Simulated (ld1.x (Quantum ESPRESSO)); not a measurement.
Building the PAW potential for plutonium (PBEsol, scalar-relativistic).

plutonium, PAW, made with ld1.x (Quantum ESPRESSO) 7.5 (PBEsol, scalar-relativistic). Core [Xe] 4f14 5d10, reference 5f5 6s2 6p6 6d0 7s0 7p0 (charge +3). Waves: 6s (bound): rcut 1.85, rcutus 2.35 bohr; 7s (bound, empty): rcut 1.85, rcutus 2.35 bohr; 6p (bound): rcut 2.15, rcutus 2.35 bohr; 7p (bound, empty): rcut 2.15, rcutus 2.35 bohr; 6d (bound, empty): rcut 2.40, rcutus 2.60 bohr; 6d channel at 3.3 Ry: rcut 2.40, rcutus 2.60 bohr; 5f (bound): rcut 1.45, rcutus 1.80 bohr; 5f channel at 0.45 Ry: rcut 1.45, rcutus 1.80 bohr. Local part: all-electron potential smoothed inside 2.00 bohr (lloc = -2). Core correction: Bessel-smoothed model core, default radius (core density twice the valence density). Augmentation charge: BESSEL, radius 1.55 bohr.

Poles of the logarithmic derivatives, all-electron (AE) and pseudo (PS). s: poles at -5.5, 1.3 (AE) and -5.5, 1.3, 4.7 (PS) Ry. p: poles at -3.2, 3.3 (AE) and -3.2, 3.8 (PS) Ry. d: poles at -0.6 (AE) and -0.7 (PS) Ry. f: poles at -2.0, 2.7 (AE) and -2.0, 2.7 (PS) Ry. Test radius 2.86 bohr.

- Largest excitation error: +143 meV (all-electron minus pseudo) for 5f6 6s2 6p5 6d0 7s2 7p0, out of 7 test configurations
- Lowest eigenvalue of the overlap operator: -0.11 (p channel); it is negative, so in a basis up to 400 Ry S is not positive definite and the file is unfit for use

The ghost test of this file was not conclusive. Its overlap operator is not positive definite in a basis up to 400 Ry (lowest eigenvalue s -0.07, p -0.11), so the file is unfit for use: the generalised eigenproblem breaks down once the basis is large enough, and its test numbers describe a broken file.

Run time: the calculation behind this needed 3.1 s of wall time on one thread (processor not recorded).
